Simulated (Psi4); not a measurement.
The aim was a calculation of C6H13, charge +1, singlet, geometry from GFN2-xTB (a state made from the parent by changing its charge) with CCSD/STO-3G run with Psi4 1.11.

Input for Psi4:
```
memory 2 GB

molecule mol {
1 1
C    -2.94927901    0.26420603   -0.04407592
C    -1.71896567   -0.55657957   -0.41039254
C    -0.44462500   -0.04835749    0.00612175
C     0.72860557   -0.83729902    0.22493308
C     2.10030586   -0.22342099   -0.13200974
C     2.29487662    1.21418713    0.32233409
H    -3.15390196    0.16907799    1.01963996
H    -2.81384841    1.31732401   -0.27534581
H    -3.81794084   -0.09758623   -0.58543955
H    -1.84522700   -1.62507805   -0.20465902
H    -1.60809313   -0.50184246   -1.51500375
H    -0.36408382    1.02370447    0.17065270
H     0.72888414   -0.89740958    1.33245024
H     0.63450917   -1.86328353   -0.14143623
H     2.21079635   -0.28546585   -1.21649530
H     2.21079635   -0.28546585   -1.21649530
H     2.87125251   -0.85353746    0.31102804
H     1.66784948    1.90709255   -0.23283176
H     2.09655113    1.32644675    1.38563261
H     3.32774218    1.50414099    0.15034367
}

set {
  basis sto-3g
  reference rhf
}

energy('ccsd')
print_variables()
```

What the program printed (banner, timings and long lists left out):

```
Traceback (most recent call last):
  File "psi4", line 375, in <module>
  File "<string>", line 15, in <module>
  File "site-packages/psi4/driver/molutil.py", line 285, in geometry
  File "site-packages/qcelemental/molparse/from_string.py", line 277, in from_string
  File "site-packages/qcelemental/molparse/from_arrays.py", line 97, in from_input_arrays
  File "site-packages/qcelemental/molparse/from_arrays.py", line 352, in from_arrays
  File "site-packages/qcelemental/molparse/from_arrays.py", line 612, in validate_and_fill_geometry

qcelemental.exceptions.ValidationError: Following atoms are too close: [(14, np.int64(15), np.float64(0.0))]

Printing out the relevant lines from the Psithon --> Python processed input file:
    from psi4.driver.wrapper_database import database, db, DB_RGT, DB_RXN
    from psi4.driver.wrapper_autofrag import auto_fragments
    psi4_io = core.IOManager.shared_object()
    core.set_memory_bytes(2000000000)

--> mol = geometry("""
    1 1
    C    -2.94927901    0.26420603   -0.04407592
    C    -1.71896567   -0.55657957   -0.41039254
    C    -0.44462500   -0.04835749    0.00612175
    C     0.72860557   -0.83729902    0.22493308

!-----------------------------------------------------------------------!
!                                                                       !
!  Following atoms are too close: [(14, np.int64(15), np.float64(0.0))] !
!                                                                       !
!-----------------------------------------------------------------------!
```

Q: Why isn't this the intended calculation, and what should change?

A: The line of atom 15 was pasted twice. The program stops before any SCF cycle: `qcelemental.exceptions.ValidationError: Following atoms are too close: [(14, np.int64(15), np.float64(0.0))]`. Mend: delete the second copy.
```diff
 1 1
-C    -2.94927901    0.26420603   -0.04407592
-C    -1.71896567   -0.55657957   -0.41039254
-C    -0.44462500   -0.04835749    0.00612175
-C     0.72860557   -0.83729902    0.22493308
-C     2.10030586   -0.22342099   -0.13200974
-C     2.29487662    1.21418713    0.32233409
-H    -3.15390196    0.16907799    1.01963996
-H    -2.81384841    1.31732401   -0.27534581
-H    -3.81794084   -0.09758623   -0.58543955
-H    -1.84522700   -1.62507805   -0.20465902
-H    -1.60809313   -0.50184246   -1.51500375
-H    -0.36408382    1.02370447    0.17065270
-H     0.72888414   -0.89740958    1.33245024
-H     0.63450917   -1.86328353   -0.14143623
-H     2.21079635   -0.28546585   -1.21649530
-H     2.21079635   -0.28546585   -1.21649530
-H     2.87125251   -0.85353746    0.31102804
-H     1.66784948    1.90709255   -0.23283176
-H     2.09655113    1.32644675    1.38563261
-H     3.32774218    1.50414099    0.15034367
+C    -2.949279    0.264206   -0.044076
+C    -1.718966   -0.556580   -0.410393
+C    -0.444625   -0.048357    0.006122
+C     0.728606   -0.837299    0.224933
+C     2.100306   -0.223421   -0.132010
+C     2.294877    1.214187    0.322334
+H    -3.153902    0.169078    1.019640
+H    -2.813848    1.317324   -0.275346
+H    -3.817941   -0.097586   -0.585440
+H    -1.845227   -1.625078   -0.204659
+H    -1.608093   -0.501842   -1.515004
+H    -0.364084    1.023704    0.170653
+H     0.728884   -0.897410    1.332450
+H     0.634509   -1.863284   -0.141436
+H     2.210796   -0.285466   -1.216495
+H     2.871253   -0.853537    0.311028
+H     1.667849    1.907093   -0.232832
+H     2.096551    1.326447    1.385633
+H     3.327742    1.504141    0.150344
 }
```
The mended run converges to -232.17176 Eh.
